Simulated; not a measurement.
Start from `C[S][Al]([OH])[SiH3]` and change one atom or group to get `[OH][Al]([SiH3])[Cl]`.

PBE0-D4/def2-TZVP geometries, multiplicity 1. Each molecule was computed in one conformer, which needn't be the lowest.

```tsv
property	`C[S][Al]([OH])[SiH3]`
LUMO energy (PBE0/def2-TZVPP) / eV	-1.05
HOMO–LUMO gap (PBE/def2-TZVPP) / eV	4.18
size of the dipole moment (B3LYP/def2-TZVPP) / D	0.97
size of the dipole moment (PBE/def2-TZVPP) / D	0.96
LUMO energy (B3LYP/def2-TZVPP) / eV	-1.20
LUMO energy (ωB97M-V/def2-TZVPP) / eV	0.63
```

**Question.** What does the change do to each property? (Best estimate.)

**Answer.** The program gave:
```
                                        property  `[OH][Al]([SiH3])[Cl]`  shift
              LUMO energy (PBE0/def2-TZVPP) / eV                   -1.32  -0.27
             HOMO–LUMO gap (PBE/def2-TZVPP) / eV                    5.01   0.83
size of the dipole moment (B3LYP/def2-TZVPP) / D                    0.66  -0.31
  size of the dipole moment (PBE/def2-TZVPP) / D                    0.67  -0.29
             LUMO energy (B3LYP/def2-TZVPP) / eV                   -1.49  -0.29
           LUMO energy (ωB97M-V/def2-TZVPP) / eV                    0.38  -0.25
```

With PBE0 the HOMO falls by 1.07 eV and the LUMO falls by 0.27 eV, so the gap widens by about 0.80 eV. PBE moves the HOMO by -1.12 eV and ωB97M-V by -0.89 eV. Dipoles are sizes alone; their direction can turn.

B3LYP here is the variant with VWN-RPA as its local correlation; programs differ in this.

Positive LUMOs are unbound, so they and the gaps depend on the basis.

Wall times of runs on species here (8 to 12 atoms): PBE0-D4/def2-TZVPP single point (2 runs), 3.2 to 3.9 s each on 2 to 4 threads; B97M-V/def2-TZVPP single point, 10 s on 2 threads; wB97M-V/def2-TZVPP single point (2 runs), 13 s each on 2 to 4 threads; PBE0-D4/def2-TZVP relaxation (2 runs), 24 to 25 s each on 2 to 4 threads; PBE0-D4/def2-TZVP vibrational analysis, 1.8 min on 2 threads. The processor was Arm Neoverse V2. The hosts were shared with other jobs. The program was a development build.
